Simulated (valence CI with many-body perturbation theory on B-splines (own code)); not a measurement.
The numbers below are computed, except where a source is named.
**U IV: input, log and results**

Level of theory: relativistic CI+MBPT: three valence electrons over a frozen Dirac-Fock core [Rn], a basis of 8 s, 8 p, 9 d, 9 f, 6 g, 3 h, 2 i functions for each j, with the one-electron correlation potential Σ1 (screened to all orders), the two-electron term Σ2, the three-electron term Σ3, Breit, model QED; the open f shell's mean field enters the energy denominators; selected single and double excitations, second order for the rest, scaled by the run's own slope (own B-spline code, finite nucleus).

Command, and the settings that its task file holds:

```sh
python run_cv.py task.json out
```

```
atom U  Z=92  mass_number=238  rms_radius_fm=5.8571
core [Rn]
valence 5f3
avg = 1
basis = L
breit = 1
cap = 40000
capref = 1200
cscale = 1
de = 0.0
dress = 1
eps = 2e-08
extrap = 1
h = 0.27
hh = 1
l2 = 3
lcore = 6
maxit = 60
n2 = 5
natural = 1
nlev = 60
nno = [5, 5, 6, 7, 5, 3, 2]
nroot = 26
nsp = [3, 3, 3, 2, 1, 0, 0]
pt2 = 1
qed = 1
rpa = 1
s1 = 1
s2 = 1
s3 = 1
screen = 1
tol = 2e-05
whole = 1
```

It took 5.5 min on 1 thread of Intel(R) Xeon(R) Processor @ 2.30GHz, on a shared host.

Log. The first blocks belong to the next ion, which gives the ionisation energy. Fields: 2J, parity (1 odd), roots, reference size, generating configurations, candidates as configurations/state functions, variational space P, stored matrix elements, Davidson steps; e2 is the range of second-order energies in hartree. The first line gives the box (bohr), its intervals, the orbitals and the steps of their self-consistent field. Window is the range of levels sought, series limit the energy at which the first omitted orbital would enter, core excitation an estimate of the first excitation out of the core, left out the lowest levels not solved, and shifts from estimates the range by which levels moved from their first estimate, all in cm⁻¹.

```
rmax 17.7 intervals 63 orbitals 82 references ['5f3', '5f2 6d', '5f2 7s', '5f 6d2', '5f 6d 7s'] scf 6 t 2.1
2J=8 par=0 roots 2 ref 33 generators 7 cand 1183/1183 P 767/767 nnz 0 it 0
2J=8 par=0 roots 2 ref 33 generators 17 cand 449/449 P 959/959 nnz 0 it 0
   second order: generators 26 cand 257/257 e2 -0.00000 -0.00000
2J=4 par=0 roots 2 ref 43 generators 8 cand 1147/1147 P 880/880 nnz 0 it 0
2J=4 par=0 roots 2 ref 43 generators 21 cand 310/310 P 1019/1019 nnz 0 it 0
   second order: generators 40 cand 171/171 e2 -0.00000 -0.00000
2J=10 par=0 roots 2 ref 16 generators 7 cand 936/936 P 597/597 nnz 0 it 0
2J=10 par=0 roots 2 ref 16 generators 21 cand 355/355 P 751/751 nnz 0 it 0
   second order: generators 34 cand 201/201 e2 -0.00000 -0.00000
reference levels 763, estimated 151, window 43577 1/cm; series limit 196837, core excitation 138863
2J=9 par=1 roots 7 ref 59 generators 10 cand 5630/18743 P 1974/7998 nnz 1.6e+07 it 9
2J=9 par=1 roots 7 ref 59 generators 32 cand 19452/65534 P 3262/12675 nnz 2.9e+07 it 10
   second order: generators 110 cand 33109/110456 e2 -0.00012 -0.00002
2J=11 par=1 roots 5 ref 44 generators 8 cand 5024/15709 P 1850/7064 nnz 1.3e+07 it 8
2J=11 par=1 roots 5 ref 44 generators 23 cand 15678/50439 P 2817/10409 nnz 2.1e+07 it 9
   second order: generators 88 cand 30259/98699 e2 -0.00007 -0.00002
2J=3 par=1 roots 6 ref 53 generators 11 cand 6637/16588 P 2202/6415 nnz 9.3e+06 it 7
2J=3 par=1 roots 6 ref 53 generators 26 cand 14003/34569 P 3469/9842 nnz 1.6e+07 it 9
   second order: generators 127 cand 32501/79281 e2 -0.00009 -0.00005
2J=13 par=1 roots 3 ref 27 generators 6 cand 4971/13850 P 1597/5294 nnz 7.1e+06 it 5
2J=13 par=1 roots 3 ref 27 generators 16 cand 12940/39568 P 2410/7688 nnz 1.2e+07 it 7
   second order: generators 54 cand 24129/74516 e2 -0.00007 -0.00002
2J=5 par=1 roots 7 ref 66 generators 10 cand 5824/18181 P 2120/7999 nnz 1.5e+07 it 7
2J=5 par=1 roots 7 ref 66 generators 32 cand 19673/60436 P 3723/13701 nnz 2.9e+07 it 9
   second order: generators 153 cand 36051/106148 e2 -0.00013 -0.00004
2J=15 par=1 roots 3 ref 16 generators 3 cand 1375/3721 P 1345/3925 nnz 4.5e+06 it 5
2J=15 par=1 roots 3 ref 16 generators 15 cand 8738/24956 P 2057/5832 nnz 7.4e+06 it 10
   second order: generators 47 cand 18064/53016 e2 -0.00004 -0.00002
2J=7 par=1 roots 7 ref 68 generators 8 cand 5908/19851 P 1917/8000 nnz 1.5e+07 it 10
...
2J=1 par=0 roots 3 ref 35 generators 31 cand 14941/24307 P 4400/7418 nnz 7.4e+06 it 8
   second order: generators 64 cand 21075/33804 e2 -0.00004 -0.00003
2J=3 par=0 roots 4 ref 62 generators 16 cand 13004/33132 P 2722/7660 nnz 9.9e+06 it 8
2J=3 par=0 roots 4 ref 62 generators 35 cand 19683/49565 P 4584/12589 nnz 2.2e+07 it 10
   second order: generators 66 cand 26004/63673 e2 -0.00004 -0.00004
2J=15 par=0 roots 2 ref 11 generators 6 cand 4689/13231 P 1893/4725 nnz 4.3e+06 it 4
2J=15 par=0 roots 2 ref 11 generators 23 cand 9807/27735 P 2864/7348 nnz 9e+06 it 5
   second order: generators 37 cand 12499/35036 e2 -0.00004 -0.00002
left out: unestimated 66534, estimated 47878, shifts from estimates -35 to 13
operators 10.5
```

The Davidson iterations converged.

With an open or low-lying f shell, different configurations can be misplaced against each other by up to about 5,000 cm⁻¹. No measured spectrum was set against this ion. As an estimate, terms of the open shell hold to a few per cent of their energy, and close levels can change places. Core correlation moves these levels by up to 37000 cm⁻¹, and in measured spectra 5 to 20 % of such shifts remained as error; rates that hang on mixing are uncertain with them.

* Valence energy: -5.320478 hartree
* Ionisation energy: 33.147 eV (NIST: 36.7 ± 1 eV (measured))
* Reference configurations for the orbitals: 5f3, 5f2 6d, 5f2 7s, 5f 6d2, 5f 6d 7s
* Radial orbitals: 82
* Box radius: 17.7 bohr
* Largest variational space: 17331
* Lowest levels: 5f3 4I°_9/2 0.0000, 5f3 4I°_11/2 0.5801, 5f3 4F°_3/2 0.9662, 5f3 4I°_13/2 1.090, 5f3 2H°_9/2 [a] 1.281, 5f3 4F°_5/2 1.365, 5f3 4I°_15/2 1.542, 5f3 4S°_3/2 1.549, 5f3 4F°_7/2 1.563, 5f3 4G°_5/2 1.605, 5f3 4G°_7/2 1.877, 5f3 4F°_9/2 1.994, 5f3 2H°_11/2 [a] 2.100, 5f3 2K°_13/2 2.217 eV

Names give the largest LS component (configuration and term), which can be under half, so a name can repeat, a term be missing and a line seem to break the LS rules; names also repeat where a configuration has a term twice. Letters in brackets count levels of one name in rising energy.
